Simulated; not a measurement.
All-electron atom: Rf IV in [Rn] 5f14 7s1. Calculated with a radial shooting solver on a logarithmic mesh with Libxc functionals: scalar-relativistic Kohn-Sham, Slater X-alpha with alpha = 0.654, spin-polarised, spherical densities, finite nucleus; open shells are filled with parallel spins first (spin-orbit coupling, left out, can overturn this in heavy ions); Fermi nuclear charge, rms radius 5.95 fm (estimated from 0.836 A^(1/3) + 0.57 fm).

Radial electron density D(r) = 4 pi r^2 rho(r):

r (bohr)  D(r) (e/bohr)  spin D(r)
0.00105           45.72    0.00178
0.001222          53.84    0.00206
0.001434          63.51    0.00239
0.00167           73.73    0.00272
0.001959          85.46    0.00307
0.002281          97.32    0.00338
0.002655          109.6    0.00366
0.003116          122.4    0.00387
0.003628          133.8    0.00395
0.004257          144.2    0.00386
0.004956          151.8    0.00357
0.005769          156.4    0.00306
0.00677           157.5    0.00229
0.007882          154.8    0.00140
0.009249          149.0   0.000416
0.01077           142.2  -0.000346
0.01254           136.7  -0.000686
0.01471           135.4  -0.000308
0.01713           141.1   0.000900
0.0201            155.2    0.00294
0.0234            174.7    0.00512
0.02724           195.0    0.00668
0.03196           209.8    0.00669
0.03721           211.5    0.00476
0.04367           199.4    0.00161
0.05083           181.4  -0.000288
0.05918           169.1    0.00114
0.06945           172.7    0.00635
0.08085           190.3     0.0111
0.09412           207.0     0.0104
0.1104            204.5    0.00208
0.1286            179.3   -0.00570
0.1509            148.2   -0.00281
0.1757            137.5    0.00958
0.2045            148.2     0.0159
0.24              158.7    0.00515
0.2794            144.6   -0.00457
0.3278            107.2     0.0128
0.3817            74.24     0.0427
0.4443            59.89     0.0398
0.5214            59.34   -0.00720
0.607             58.18    -0.0306
0.7123            49.80     0.0207
0.8293            38.70     0.0928
0.9654            28.90     0.0981
1.133             20.94     0.0222
1.319             14.74    -0.0270
1.548             9.236     0.0570
1.802             5.293      0.260
2.098             2.776      0.469
2.462             1.369      0.559
2.866            0.7180      0.484
3.363            0.3545      0.307
3.915            0.1562      0.149
4.558           0.05351     0.0527
5.348           0.01222     0.0122
6.226          0.002037    0.00203
7.307         0.0001932   0.000193

D(r) has 5 maxima, at r = 0.00650, 0.0352, 0.100, 0.240, 0.551 bohr, and minima at 0.0140, 0.0621, 0.173, 0.477 bohr, inside which lie 1.79, 10.63, 30.21, 63.21 electrons.

Time and hardware: the calculation behind this needed 0.27 s (wall time) on one thread (processor not recorded).
